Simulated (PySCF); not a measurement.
Someone meant to run MP2/STO-3G (PySCF) on C2H5S, doublet, at a GFN2-xTB geometry.

The PySCF input:
```python
from pyscf import gto, scf, mp

mol = gto.Mole()
mol.atom = '''
    C     1.41199167    0.00319862   -0.33553381
    S    -0.01253372   -0.27991522    0.55216316
    C    -1.25634495    0.39924910   -0.58861499
    H     2.31592011   -0.35974411    0.10918880
    H     1.44609666    0.84505224   -0.99891045
    H    -1.06384497    1.45716037   -0.74054147
    H    -1.20327042   -0.13665467   -1.53140821
    H    -2.22824214    0.25814347   -0.12804644
'''
mol.basis = 'sto-3g'
mol.spin = 1
mol.verbose = 4
mol.build()

mf = scf.RHF(mol)
mf.kernel()

pt = mp.MP2(mf)
pt.kernel()
print('E(MP2) = %.10f' % pt.e_tot)
```

It wrote (shortened):

```
PySCF version 2.14.0

[INPUT] verbose = 4
[INPUT] num. atoms = 8
[INPUT] num. electrons = 33
[INPUT] charge = 0
[INPUT] spin (= nelec alpha-beta = 2S) = 1
[INPUT] symmetry False subgroup None
[INPUT] Mole.unit = angstrom
[INPUT] Symbol           X                Y                Z      unit          X                Y                Z       unit  Magmom
[INPUT]  1 C      1.411991670000   0.003198620000  -0.335533810000 AA    2.668277546467   0.006044515777  -0.634067006432 Bohr   0.0
[INPUT]  2 S     -0.012533720000  -0.279915220000   0.552163160000 AA   -0.023685298122  -0.528963103897   1.043437148474 Bohr   0.0
[INPUT]  3 C     -1.256344950000   0.399249100000  -0.588614990000 AA   -2.374147873480   0.754471454479  -1.112321123914 Bohr   0.0
[INPUT]  4 H      2.315920110000  -0.359744110000   0.109188800000 AA    4.376454734273  -0.679817842825   0.206336927870 Bohr   0.0
[INPUT]  5 H      1.446096660000   0.845052240000  -0.998910450000 AA    2.732726637048   1.596917294550  -1.887667173466 Bohr   0.0
[INPUT]  6 H     -1.063844970000   1.457160370000  -0.740541470000 AA   -2.010375632296   2.753634018870  -1.399420562183 Bohr   0.0
[INPUT]  7 H     -1.203270420000  -0.136654670000  -1.531408210000 AA   -2.273851547590  -0.258239899943  -2.893942101810 Bohr   0.0
[INPUT]  8 H     -2.228242140000   0.258143470000  -0.128046440000 AA   -4.210767383815   0.487820459145  -0.241972702826 Bohr   0.0

nuclear repulsion = 104.340116051025
number of shells = 16
number of NR pGTOs = 72
number of NR cGTOs = 24
basis = sto-3g
ecp = {}

******** <class 'pyscf.scf.rohf.ROHF'> ********
method = ROHF
initial guess = minao
damping factor = 0
level_shift factor = 0
DIIS = <class 'pyscf.scf.diis.CDIIS'>
diis_start_cycle = 1
diis_space = 8
diis_damp = 0
SCF conv_tol = 1e-09
SCF conv_tol_grad = None
SCF max_cycles = 50
direct_scf = True
direct_scf_tol = 1e-13
num. doubly occ = 16  num. singly occ = 1
Set gradient conv threshold to 3.16228e-05
init E= -470.848008009328
cycle= 1 E= -470.80622183551  delta_E= 0.0418  |g|= 0.217  |ddm|= 2.43
cycle= 2 E= -470.834899525452  delta_E= -0.0287  |g|= 0.0692  |ddm|= 0.348
cycle= 3 E= -470.838261143424  delta_E= -0.00336  |g|= 0.0241  |ddm|= 0.116
cycle= 4 E= -470.838894122722  delta_E= -0.000633  |g|= 0.00438  |ddm|= 0.0658
cycle= 5 E= -470.838913167837  delta_E= -1.9e-05  |g|= 0.000974  |ddm|= 0.0115
cycle= 6 E= -470.838914037706  delta_E= -8.7e-07  |g|= 0.000259  |ddm|= 0.00245
cycle= 7 E= -470.838914087612  delta_E= -4.99e-08  |g|= 8.23e-05  |ddm|= 0.000644
cycle= 8 E= -470.838914093762  delta_E= -6.15e-09  |g|= 2.13e-05  |ddm|= 0.000228
cycle= 9 E= -470.838914094311  delta_E= -5.49e-10  |g|= 5.52e-06  |ddm|= 7.54e-05
Extra cycle  E= -470.838914094338  delta_E= -2.68e-11  |g|= 2.63e-06  |ddm|= 1.26e-05
converged SCF energy = -470.838914094338

WARN: RMP2 method does not support ROHF method. ROHF object is converted to UHF object and UMP2 method is called.

******** <class 'pyscf.mp.ump2.UMP2'> ********
nocc = (np.int64(17), np.int64(16)), nmo = (24, 24)
E(UMP2) = -470.955256446249  E_corr = -0.116342351911687
E(SCS-UMP2) = -470.967977518577  E_corr = -0.129063424239286
E_corr(same-spin) = -0.0121700746785444
E_corr(oppo-spin) = -0.104172277233142
E(MP2) = -470.9552564462
```

### Question
Find the mistake and give the fix.

### Answer
A restricted method was typed for an open shell. The run ends without an error, but with the result of another method (restricted open-shell): -470.95526 Eh against -470.95758 Eh for the correct input (1.46 kcal/mol). Signs: <S^2> 0.75 in place of 0.76; MP2 correlation energy -0.1163 Eh in place of -0.1154 Eh. Mend: use the unrestricted one.
```diff
-mf = scf.RHF(mol)
+mf = scf.UHF(mol)
 mf.kernel()
```
